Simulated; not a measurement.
Harmonic frequencies (cm⁻¹) at PBE0-D4/def2-TZVP from the program: 315, 362, 424, 522, 630, 839, 937, 1057, 1112, 1179, 1186, 1411, 1531, 3131, 3236.

Which molecule is it?
A. `F[C@H]1O[C@@H]1Cl`
B. `FC1(Cl)CO1`
C. `[NH]1[AlH][SiH2]1`
D. `FB1BC1`

B.

Wall times of runs on species here: PBE0-D4/def2-TZVP vibrational analysis (4 runs), 58 s to 2 min each. They ran on 2 threads of Arm Neoverse V1 or Intel Xeon Platinum 8375C. Shared hosts; development build.
